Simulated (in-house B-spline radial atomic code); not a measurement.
Spin-orbit splittings of orbital energies (j = l + 1/2 less j = l - 1/2) and ratios of mean radii (lower j over upper j) along the 82-electron series, configuration [Xe] 4f14 5d10 5f2 6s2. Computed with a radial B-spline atomic code at the basis-set limit: Dirac-Hartree-Fock, average of the configuration, finite nuclei.

For ions that NIST doesn't list, the configuration is carried over from the isoelectronic series.

```csv
ion,Z,splitting of 4f (eV),radius ratio of 4f,splitting of 5p (eV),radius ratio of 5p,splitting of 5f (eV),radius ratio of 5f
Bk15+,97,15.616,0.98403,82.695,0.89897,2.1696,0.98779
Cf16+,98,16.628,0.98377,89.146,0.89732,2.4658,0.98769
Es17+,99,?,?,?,?,?,?
Fm18+,100,?,?,?,?,?,?
Md19+,101,19.957,0.98297,111.04,0.8919,3.4673,0.98737
No20+,102,21.169,0.98269,119.26,0.88994,3.8409,0.98725
Lr21+,103,22.434,0.98241,127.98,0.8879,4.2355,0.98712
Rf22+,104,23.754,0.98212,137.24,0.88578,4.6517,0.98698
Db23+,105,25.13,0.98182,147.05,0.88358,5.0902,0.98684
Sg24+,106,?,?,?,?,?,?
Bh25+,107,28.057,0.98122,168.51,0.87892,6.0371,0.98654
Hs26+,108,29.612,0.9809,180.22,0.87646,6.5468,0.98638
Mt27+,109,31.229,0.98059,192.62,0.87392,7.0818,0.98621
Ds28+,110,32.91,0.98027,205.76,0.87128,7.6426,0.98604
Rg29+,111,34.656,0.97994,219.7,0.86855,8.23,0.98586
Cn30+,112,36.47,0.97961,234.48,0.86573,8.8448,0.98568
Fl32+,114,40.306,0.97893,266.74,0.85977,10.159,0.9853
Mc33+,115,42.331,0.97859,284.35,0.85664,10.861,0.98511
Lv34+,116,44.429,0.97824,303.01,0.85339,11.592,0.98491
Ts35+,117,46.603,0.97788,322.81,0.85004,12.355,0.9847
Og36+,118,48.854,0.97752,343.82,0.84656,13.149,0.98449
```

Question: Fill in the row of Es17+.

Answer: splitting of 4f (eV): 17.688; radius ratio of 4f: 0.98351; splitting of 5p (eV): 96.005; radius ratio of 5p: 0.89559; splitting of 5f (eV): 2.7804; radius ratio of 5f: 0.98759.

Question: Fill in the row of Fm18+.

Answer: splitting of 4f (eV): 18.798; radius ratio of 4f: 0.98325; splitting of 5p (eV): 103.29; radius ratio of 5p: 0.89379; splitting of 5f (eV): 3.1141; radius ratio of 5f: 0.98749.

Question: Fill in the row of Sg24+.

Answer: splitting of 4f (eV): 26.564; radius ratio of 4f: 0.98152; splitting of 5p (eV): 157.47; radius ratio of 5p: 0.88129; splitting of 5f (eV): 5.5518; radius ratio of 5f: 0.98669.

Question: With what power of Z does the column «splitting of 5f (eV)» change over this range?

Answer: A fit of the logarithm of its size against log Z from Z = 97 to 118 has slope 9.03. An unscreened hydrogenic electron would give 4 at low Z; screening makes the apparent power larger near the neutral end, and relativity raises it again at high Z.

Cost: 21 timed runs behind this needed 0.87 to 2.1 s of wall time each (median 1.4 s), on one thread (processor not recorded).
